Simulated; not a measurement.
Reaction (redistribution): `[CH3][AlH][CH2]S` + `B[SiH2][SiH3]` → `[CH3][AlH][SiH3]` + `B[SiH2]CS`

Gas-phase electronic energies from the program, PBE0-D4/def2-TZVP geometries. CBS: MP2 limit from def2 TZ/QZ plus the TZ coupled-cluster correction, frozen cores. DFT in def2-TZVPP. One conformer a species, not always the lowest. Close contacts that the SMILES don't draw, and that count in the energies: S···Al 2.50 Å in `[CH3][AlH][CH2]S`.

`[CH3][AlH][CH2]S`:

Z-matrix (Å, degrees):
```
C
Al 1 1.952
H 1 1.093 2 111.7
H 1 1.095 2 110.8 3 119.1
H 1 1.094 2 112.0 3 -121.2
C 2 1.960 1 119.5 3 140.2
S 2 2.500 1 113.8 3 87.2
H 2 1.590 1 124.3 3 -43.5
H 6 1.087 2 127.2 1 155.0
H 6 1.091 2 116.9 1 6.0
H 7 1.344 2 87.4 1 -149.3
```

`B[SiH2][SiH3]`:

```xyz
10

B    -1.525    0.435   -1.046
Si   -0.746   -0.329    0.617
Si    1.570   -0.065    0.280
H    -1.756    1.604   -1.136
H    -1.678   -0.243   -2.018
H    -1.002   -1.783    0.815
H    -1.097    0.403    1.866
H     1.913    1.376    0.139
H     2.001   -0.776   -0.954
H     2.319   -0.623    1.437
```

`[CH3][AlH][SiH3]`:

```xyz
10

C    -0.384   -1.836   -0.346
Al    0.793   -0.280   -0.270
Si   -0.061    1.903    0.480
H     0.020   -2.652    0.263
H    -1.402   -1.634   -0.007
H    -0.440   -2.218   -1.371
H     2.316   -0.443   -0.707
H    -0.620    1.811    1.862
H    -1.182    2.362   -0.395
H     0.961    2.987    0.490
```

`B[SiH2]CS`:

Cartesian coordinates in Å:
```
B -1.518 -0.907 1.359
Si -0.810 0.204 -0.157
C 1.069 0.142 -0.318
S 1.618 1.160 -1.705
H -0.817 -1.547 2.088
H -2.696 -0.944 1.560
H -1.426 -0.270 -1.432
H -1.237 1.620 0.041
H 1.508 0.499 0.617
H 1.370 -0.899 -0.464
H 2.940 0.942 -1.589
```

```
             level  ΔE (kJ/mol)
           BLYP-D4         38.5
        r2SCANh-D4         45.9
          BHLYP-D4         30.6
            B2PLYP         34.3
              BLYP         34.0
            r2SCAN         47.3
              PBE0         38.3
RPA@PBE/def2-TZVPP         33.3
```

**Question.** What does CCSD(T)/CBS give? (An estimate is asked.)

**Answer.** Computed: +34.8 kJ/mol. The listed levels differ from it by 3.7, 11.1, -4.2, -0.5, -0.8, 12.5, 3.5, -1.5 kJ/mol.

Largest T1 diagnostic among the species: 0.014.

From BLYP to BHLYP (50 % exact exchange), in def2-TZVPP and without D4, ΔE moves by −6.8 kJ/mol. Leaving LDA and LC-ωPBE aside and taking each functional with its dispersion term where it has one, the values, not all of them listed here, spread over 17.1 kJ/mol, from BHLYP-D4 to r2SCAN-D4. LDA lies +6.7 kJ/mol from PBE without D4. In def2-TZVPP, CCSD(T) changes the Hartree–Fock value by +21.1 kJ/mol (the triples alone add +4.8 kJ/mol) and MP2 changes it by +24.9 kJ/mol.

CCSD(T)/CBS has its own doubt, a few kJ/mol and more with outer-core shells, so smaller differences from it don't rank the levels.

Wall-clock times of runs on species here (10 to 11 atoms): BLYP-D4/def2-TZVPP single point (4 runs), 2.3 to 4.2 s each; BHLYP-D4/def2-TZVPP single point (4 runs), 3.1 to 6 s each; LC-wPBE/def2-TZVPP single point (3 runs), 3.3 to 4.8 s each; r2SCANh-D4/def2-TZVPP single point (4 runs), 4.8 to 10 s each; PBE0-D4/def2-TZVP relaxation (4 runs), 13 to 63 s each; CCSD(T)/def2-TZVPP single point (4 runs), 51 s to 10 min each. They ran on 2 threads of Arm Neoverse V1 (where recorded). Some hosts were shared with other jobs. The program was a development build.
